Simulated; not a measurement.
Starting geometry of a relaxation: GaO4, start arrangement: planar ring, atoms in the order O-O-O-Ga-O.

```xyz
5

O      1.3351     0.0000     0.0000
O      0.4126     1.2698     0.0000
O     -1.0801     0.7848     0.0000
Ga    -1.0801    -0.7848     0.0000
O      0.4126    -1.2698     0.0000
```
Charge 0, spin multiplicity 2.

Question: What does the optimisation end at, by PBE-D3(BJ)/def2-TZVP, unrestricted?

Answer: After 13 energy evaluations the energy has fallen by 389.8 kJ/mol and the atoms rearrange to a network that is a bent chain O–O–Ga–O–O. Against the start: No longer counted as bonds: O1–O2 (1.57 → 1.74 Å). The end point (C2v): minimum.

Final geometry:
```xyz
5

O      1.3891    -0.0690    -0.0118
O      0.3636     1.3424     0.0119
O     -0.8409     0.9039     0.0171
Ga    -1.5116    -1.0982     0.0000
O      0.5998    -1.0791    -0.0171
```

Another start of this set ends 35.88 kJ/mol lower at this level ([O][Ga]1[O]O[O]1; C2v). At the end point <S²> = 0.75. The multiplicity was held at 2; other spin states were not compared, and one may lie lower. Bonds are judged by distance (1.2 times the sum of covalent radii, 1.32 for bridging hydrogen, 1.5 where pieces are held stiffly; atoms across a flat four-ring of two O, N, S or halogen bridges, and doubly bridged s-block atoms, are not joined).

The first relaxation and Hessian took around 4 core-minutes (rough).
